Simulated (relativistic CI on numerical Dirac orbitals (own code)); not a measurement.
# Calculated levels, Fr XXXV

Computed by Dirac-Coulomb-Breit CI, orbitals from a KLI potential per configuration, QED by a radiative potential, unscaled Slater integrals (own radial code, finite nucleus).

CI space (outside the closed core [Ar] 3d10 4p6 4d10): 4s²4f⁷, 4s²4f⁶5s, 4s²4f⁵5s², 4s4f⁸, 4f⁹. Levels of other configurations are missing.

The lowest level is 4s²4f⁷ ⁸S°7/2, with 48 % of that term; Hund's rules for 4s²4f⁷ give ⁸S° with J = 7/2, in agreement.

```csv
No.,Configuration,Term,J,E (eV),%,Lifetime (s),jj configuration (%)
1,4s²4f⁷,⁸S°,7/2,0.0000,48,,4f5/2^5 4f7/2^2 (35)
2,4s²4f⁷,⁸S°,7/2,7.1564,19,1.86e-04,4f7/2 (60)
3,4s²4f⁷,⁶P°,5/2,11.5201,27,7.88e-05,4f5/2^5 4f7/2^2 (74)
4,4s²4f⁷,⁴H°,9/2,12.2090,24,2.84e-04,4f5/2^5 4f7/2^2 (88)
5,4s²4f⁷,⁶I°,7/2,12.6086,25,1.39e-04,4f5/2^5 4f7/2^2 (59)
6,4s²4f⁷,⁶I°,17/2,13.2953,36,,4f5/2^5 4f7/2^2 (76)
7,4s²4f⁷,⁶P°,3/2,13.8935,43,3.54e-03,4f5/2^5 4f7/2^2 (49)
8,4s²4f⁷,⁶I°,11/2,14.4796,39,4.44e-03,4f5/2^5 4f7/2^2 (64)
9,4s²4f⁷,⁶I°,13/2,15.1708,40,1.39e-01,4f5/2^5 4f7/2^2 (63)
10,4s²4f⁷,⁶I°,15/2,15.9029,53,3.61e-03,4f5/2^4 4f7/2^3 (45)
11,4s²4f⁷,⁶I°,9/2,15.9882,21,3.59e-04,4f5/2^4 4f7/2^3 (48)
12,4s²4f⁷,⁴D°,7/2,16.8763,26,1.16e-04,4f5/2^5 4f7/2^2 (58)
13,4s²4f⁷,⁴G°,5/2,18.0317,21,1.28e-04,4f5/2^5 4f7/2^2 (51)
14,4s²4f⁷,⁶G°,11/2,18.9031,29,1.54e-03,4f5/2^5 4f7/2^2 (58)
15,4s²4f⁷,⁴F°,9/2,19.3471,21,2.38e-04,4f5/2^4 4f7/2^3 (53)
16,4s²4f⁷,⁶I°,7/2,19.6388,23,8.91e-05,4f5/2^4 4f7/2^3 (52)
17,4s²4f⁷,⁶I°,17/2,19.7523,31,2.13e-04,4f5/2^4 4f7/2^3 (71)
18,4s²4f⁷,⁶P°,5/2,20.1659,36,7.13e-05,4f5/2^4 4f7/2^3 (52)
19,4s²4f⁷,⁴D°,3/2,20.3076,28,4.31e-04,4f5/2^4 4f7/2^3 (47)
20,4s²4f⁷,⁶H°,13/2,20.5010,21,6.20e-04,4f5/2^5 4f7/2^2 (58)
21,4s²4f⁷,⁶I°,11/2,20.8074,26,2.15e-04,4f5/2^4 4f7/2^3 (55)
22,4s²4f⁷,⁶D°,1/2,20.8654,80,1.65e-04,4f5/2^4 4f7/2^3 (59)
23,4s²4f⁷,⁶D°,3/2,21.1587,31,1.01e-04,4f5/2^4 4f7/2^3 (70)
24,4s²4f⁷,⁶I°,13/2,21.5601,25,4.41e-04,4f5/2^4 4f7/2^3 (45)
25,4s²4f⁷,⁴F°,7/2,21.8019,23,2.58e-04,4f5/2^5 4f7/2^2 (53)
26,4s²4f⁷,⁴D°,1/2,22.5722,51,3.72e-04,4f5/2^4 4f7/2^3 (45)
27,4s²4f⁷,⁴I°,15/2,22.9562,24,2.93e-04,4f5/2^5 4f7/2^2 (47)
28,4s²4f⁷,⁴N°,19/2,22.9843,40,4.34e-04,4f5/2^4 4f7/2^3 (96)
29,4s²4f⁷,⁴N°,23/2,23.1041,48,,4f5/2^4 4f7/2^3 (94)
30,4s²4f⁷,⁴G°,9/2,23.1317,21,1.54e-04,4f5/2^4 4f7/2^3 (59)
31,4s²4f⁷,⁴G°,9/2,23.7093,21,4.09e-04,4f5/2^4 4f7/2^3 (48)
32,4s²4f⁷,⁴L°,13/2,23.7611,29,1.66e-04,4f5/2^4 4f7/2^3 (90)
33,4s²4f⁷,⁶G°,7/2,24.0654,31,6.89e-05,4f5/2^4 4f7/2^3 (70)
34,4s²4f⁷,⁴K°,11/2,24.4934,30,1.11e-04,4f5/2^4 4f7/2^3 (87)
35,4s²4f⁷,⁶G°,5/2,24.6704,27,2.31e-04,4f5/2^4 4f7/2^3 (63)
36,4s²4f⁷,⁴N°,21/2,24.6790,53,1.37e-02,4f5/2^4 4f7/2^3 (83)
37,4s²4f⁷,⁴L°,15/2,24.8144,47,1.50e-04,4f5/2^4 4f7/2^3 (79)
38,4s²4f⁷,⁶F°,5/2,25.5207,19,1.62e-04,4f5/2^4 4f7/2^3 (61)
39,4s²4f⁷,⁴H°,11/2,25.6190,33,1.73e-04,4f5/2^4 4f7/2^3 (89)
40,4s²4f⁷,⁴H°,7/2,25.6291,20,4.83e-05,4f5/2^4 4f7/2^3 (51)
41,4s²4f⁷,²P°,3/2,25.8384,23,8.83e-05,4f5/2^5 4f7/2^2 (41)
42,4s²4f⁷,⁶G°,9/2,26.0093,21,1.21e-04,4f5/2^4 4f7/2^3 (76)
43,4s²4f⁷,⁴F°,5/2,26.6518,21,1.30e-04,4f5/2^4 4f7/2^3 (54)
44,4s²4f⁷,⁶F°,3/2,26.7974,39,1.41e-04,4f5/2^4 4f7/2^3 (61)
45,4s²4f⁷,⁴L°,17/2,26.8380,33,2.04e-04,4f5/2^4 4f7/2^3 (49)
46,4s²4f⁷,²I°,11/2,27.0101,22,1.94e-04,4f5/2^4 4f7/2^3 (72)
47,4s²4f⁷,⁴G°,7/2,27.0671,23,1.08e-04,4f5/2^4 4f7/2^3 (66)
48,4s²4f⁷,⁶H°,15/2,27.1083,27,1.75e-04,4f5/2^4 4f7/2^3 (89)
49,4s²4f⁷,⁴I°,15/2,27.5216,32,2.66e-04,4f5/2^4 4f7/2^3 (89)
50,4s²4f⁷,⁶F°,9/2,27.6111,20,8.14e-05,4f5/2^3 4f7/2^4 (56)
51,4s²4f⁷,⁴I°,13/2,27.6636,26,3.94e-04,4f5/2^4 4f7/2^3 (76)
52,4s²4f⁷,⁴L°,19/2,27.9353,36,1.17e-03,4f5/2^4 4f7/2^3 (74)
53,4s²4f⁷,²H°,9/2,28.0822,22,1.75e-04,4f5/2^4 4f7/2^3 (70)
54,4s²4f⁷,⁶G°,7/2,28.1215,23,2.04e-04,4f5/2^4 4f7/2^3 (66)
55,4s²4f⁷,⁴H°,11/2,28.1765,24,1.37e-04,4f5/2^4 4f7/2^3 (64)
56,4s²4f⁷,⁴I°,13/2,28.3957,46,5.03e-04,4f5/2^4 4f7/2^3 (83)
57,4s²4f⁷,²L°,17/2,28.4686,25,1.85e-04,4f5/2^4 4f7/2^3 (76)
58,4s²4f⁷,⁴D°,3/2,28.6483,50,9.90e-05,4f5/2^3 4f7/2^4 (46)
59,4s²4f⁷,⁴G°,9/2,28.6754,29,1.80e-04,4f5/2^4 4f7/2^3 (82)
60,4s²4f⁷,⁴L°,13/2,28.7846,23,1.72e-04,4f5/2^4 4f7/2^3 (66)
61,4s²4f⁷,⁴D°,1/2,28.7911,79,5.92e-04,4f5/2^4 4f7/2^3 (56)
62,4s²4f⁷,⁴G°,7/2,29.1777,23,7.24e-05,4f5/2^4 4f7/2^3 (51)
63,4s²4f⁷,⁴G°,11/2,29.2818,25,1.01e-04,4f5/2^3 4f7/2^4 (56)
64,4s²4f⁷,²F°,5/2,29.3290,22,5.63e-05,4f5/2^3 4f7/2^4 (44)
65,4s²4f⁷,⁴L°,19/2,29.9159,40,3.25e-04,4f5/2^3 4f7/2^4 (61)
66,4s²4f⁷,⁴G°,5/2,29.9429,47,8.82e-05,4f5/2^4 4f7/2^3 (46)
67,4s²4f⁷,⁴L°,17/2,30.0630,32,1.31e-04,4f5/2^4 4f7/2^3 (63)
68,4s²4f⁷,⁴K°,11/2,30.1588,25,1.29e-04,4f5/2^4 4f7/2^3 (50)
69,4s²4f⁷,⁴G°,7/2,30.4404,32,1.31e-04,4f5/2^4 4f7/2^3 (59)
70,4s²4f⁷,²I°,13/2,30.6264,30,9.00e-05,4f5/2^3 4f7/2^4 (56)
```

Energies count from the lowest computed level; ° marks odd parity; lifetimes are radiative, by E1, M1, E2, M2 decay to levels of this space only; some are left blank where a channel outside the calculation adds to the decay or the decay crosses a small, uncertain gap. Filled j subshells are mostly left out of the jj labels.

The mean weight of the leading LS term, summed over parents, in these 70 levels is 32 %, and that of the leading jj configuration (from the same eigenvectors) 63 %, so jj coupling describes them better and the LS labels are nominal.

At this charge energies of transitions that change n are usually good to better than 1 %, and those within a shell (Δn = 0) to a few per cent. Terms inside the open d or f shell come out 10 to 20 % too wide with unscaled integrals.

LS names give the leading component of a level, which can be under half, so a name can repeat, a term be missing and a line seem to break the LS rules.

The run behind this took 0.93 s (wall time) on one thread (processor not recorded).
